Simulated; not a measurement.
The mean radii <r> (bohr) of the occupied orbitals of an atom or ion are listed with their occupations. Method: Dirac Kohn-Sham, PBE, spin-unpolarised, spherical densities, finite nucleus; Fermi nuclear charge, rms radius of each element as measured or else 0.836 A^(1/3) + 0.57 fm; computed with a radial shooting solver on a logarithmic mesh with Libxc functionals.

orbital     occ.      <r>
1s1/2          2  0.01143
2s1/2          2  0.04704
2p1/2          2  0.03733
2p3/2          4  0.04918
3s1/2          2   0.1234
3p1/2          2   0.1149
3p3/2          4   0.1361
3d3/2          4   0.1165
3d5/2          6   0.1225
4s1/2          2   0.2656
4p1/2          2   0.2620
4p3/2          4   0.3018
4d3/2          4   0.2946
4d5/2          6   0.3058
4f5/2          6   0.2872
4f7/2          8   0.2925
5s1/2          2   0.5354
5p1/2          2   0.5491
5p3/2          4   0.6306
5d3/2          4   0.6816
5d5/2          6   0.7082
6s1/2          2    1.142
6p1/2          2    1.247
6p3/2          4    1.485
5f5/2    4.71429   0.9079
5f7/2    6.28571   0.9310
6d3/2        1.2    2.044
7s1/2          1    2.776
6d5/2        1.8    2.159

Name the element and its charge. Open shells, if any, are shared by 2j + 1.

Answer. Z = 103, lawrencium, charge +2: Lr2+ in [Rn] 5f11 6d3 7s1. The 1s radius gives Z: for a bare nucleus <r> = (2 gamma + 1)/(2Z) with gamma = sqrt(1 - (Z/c)^2), 0.01126 bohr for Z = 103, and screening makes it slightly larger (0.01143 here). The occupations add up to 101, and the charge is Z minus that.

The calculation behind this took 0.17 s (wall time) on one thread (processor not recorded).
